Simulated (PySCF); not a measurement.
## Radial density of Np (neptunium, neutral)

TPSS, [Rn] 5f4 6d2 7s1, one real determinant (an excited configuration). Calculation: PySCF 2.14, in ANO-RCC-VTZP (9s8p6d4f2g1h, 120 functions); scalar relativity by spin-free X2C-1e.

```
r (bohr)  4πr²ρ (e/bohr)  4πr²(ρα − ρβ)
  0.0111           131.3         0.0003
  0.0186           118.7        -0.0003
  0.0314           167.0         0.0049
  0.0527           168.3         0.0165
  0.0887           154.7         0.0866
   0.149           149.4         0.4114
   0.251           120.7         0.7968
   0.422           72.31         0.0156
   0.710           38.32         2.0814
    1.19           15.10         3.1602
    2.01           5.861         1.6549
    3.38           1.242         0.9951
    5.68          0.2095         0.2086
    9.56        0.004119         0.0041
```

Densities and radii are taken from the X2C orbitals without a picture-change correction, which distorts them close to the nucleus.

⟨L²⟩ = 46.00 against 90 for a pure M term, so this real determinant mixes terms. Spin-orbit coupling, absent here, splits the open shell strongly.
